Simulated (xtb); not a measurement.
xtb input (GFN1-xTB):

```bash
xtb mol.xyz --gfn 1 --sp --chrg -1 --uhf 0
```
mol.xyz:
```
3

Sn    -0.23674923    -0.10617803    -0.19253129
O      1.32786693     0.48413179     1.06256318
H      1.21452635     1.43584692     1.12605885
```

End of the output:

```
         :::::::::::::::::::::::::::::::::::::::::::::::::::::
         ::                     SUMMARY                     ::
         :::::::::::::::::::::::::::::::::::::::::::::::::::::
         :: total energy              -7.808057350872 Eh    ::
         :: gradient norm              0.049613666085 Eh/a0 ::
         :: HOMO-LUMO gap              0.123012400051 eV    ::
         ::.................................................::
         :: SCC energy                -7.827147717438 Eh    ::
         :: -> electrostatic           0.210449508654 Eh    ::
         :: repulsion energy           0.019522321248 Eh    ::
         :: dispersion energy         -0.000431954682 Eh    ::
         :: halogen bond corr.         0.000000000000 Eh    ::
         :: add. restraining           0.000000000000 Eh    ::
         :: total charge              -1.000000000000 e     ::
         :::::::::::::::::::::::::::::::::::::::::::::::::::::

           -------------------------------------------------
          |                Property Printout                |
           -------------------------------------------------

    * Orbital Energies and Occupations

         #    Occupation            Energy/Eh            Energy/eV
      -------------------------------------------------------------
         1        2.0000           -0.5763005             -15.6819
         2        2.0000           -0.4381586             -11.9229
         3        2.0000           -0.2791307              -7.5955
         4        2.0000           -0.1977045              -5.3798
         5        2.0000           -0.1949198              -5.3040
         6        1.8304            0.0100119               0.2724 (HOMO)
         7        0.1696            0.0145325               0.3954 (LUMO)
         8                          0.0873555               2.3771
         9                          0.1831717               4.9844
        10                          0.2375091               6.4630
        11                          0.2379674               6.4754
        12                          0.2876810               7.8282
        13                          0.3006618               8.1814
        14                          0.6224792              16.9385
        15                          0.6818644              18.5545
      -------------------------------------------------------------
                  HL-Gap            0.0045206 Eh            0.1230 eV
             Fermi-level            0.0122722 Eh            0.3339 eV

  Mulliken/CM5 charges         n(s)   n(p)   n(d)
     1Sn   -0.48563 -0.45618   1.984  2.388  0.113
     2O    -0.72150 -0.92444   1.728  4.993  0.000
Note: The following floating-point exceptions are signalling: IEEE_DENORMAL
normal termination of xtb
     3H     0.20713  0.38061   0.793  0.000  0.000

Wiberg/Mayer (AO) data.
largest (>0.10) Wiberg bond orders for each atom

 ---------------------------------------------------------------------------
     #   Z sym  total        # sym  WBO       # sym  WBO       # sym  WBO
 ---------------------------------------------------------------------------
     1  50 Sn   0.953 --     2 O    0.888
     2   8 O    1.844 --     3 H    0.955     1 Sn   0.888
     3   1 H    1.020 --     2 O    0.955
 ---------------------------------------------------------------------------

Topologies differ in total number of bonds
Writing topology from bond orders to xtbtopo.mol

 dipole moment from electron density (au)
     X       Y       Z
  -1.1843   0.3460  -0.8269  total (Debye):    3.775

           -------------------------------------------------
          | TOTAL ENERGY               -7.808057350872 Eh   |
          | GRADIENT NORM               0.049613666085 Eh/α |
          | HOMO-LUMO GAP               0.123012400051 eV   |
           -------------------------------------------------

------------------------------------------------------------------------
------------------------------------------------------------------------
 total:
 SCF:
```
